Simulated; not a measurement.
`O=[CH][InH2]` + `NBN` → `NBNC=O` + `[InH3]`  (substitution at a C–In bond)

Program: an electronic-structure code. Geometries: PBE0-D4/def2-TZVP. ΔE: electronic, gas phase. CCSD(T)/CBS is the MP2 limit (def2-TZVPP, def2-QZVPP) plus CCSD(T) − MP2 in def2-TZVPP, frozen cores. DFT in def2-TZVPP. Elements past krypton have def2 core potentials. For In outer-core shells are correlated without core-valence functions, which leaves a few kJ/mol of doubt a bond. One conformer a species, not always the lowest.

```
    level  ΔE (eV)
   revPBE    -0.55
CAM-B3LYP    -0.67
```

Problem. What does CCSD(T)/CBS give? (Best estimate.)

Solution. The calculation gave: -0.55 eV. The listed levels differ from it by 0.00, -0.12 eV.

Largest T1 diagnostic among the species: 0.017.

From BLYP to BHLYP (50 % exact exchange), in def2-TZVPP and without D4, ΔE moves by −0.16 eV. Leaving LDA and LC-ωPBE aside and taking each functional with its dispersion term where it has one, the values, not all of them listed here, spread over 0.20 eV, from B97M-V to BLYP-D4. LDA lies −0.19 eV from PBE without D4. In def2-TZVPP, CCSD(T) changes the Hartree–Fock value by +0.16 eV (the triples alone add +0.01 eV) and MP2 changes it by +0.14 eV.

CCSD(T)/CBS has its own doubt, a few kJ/mol and more with outer-core shells, so smaller differences from it don't rank the levels.

Wall times of runs on species here (4 to 10 atoms): BLYP-D4/def2-TZVPP single point (4 runs), 1.1 to 4.7 s each; B97M-V/def2-TZVPP single point (4 runs), 3.6 to 20 s each; PBE0-D4/def2-TZVP relaxation (4 runs), 6.5 to 46 s each; PBE0-D4/def2-TZVP vibrational analysis (4 runs), 30 s to 4.6 min each. They ran on 2 threads of Arm Neoverse N1 or Arm Neoverse V1 (where recorded). Some hosts were shared, and the program was a development build.
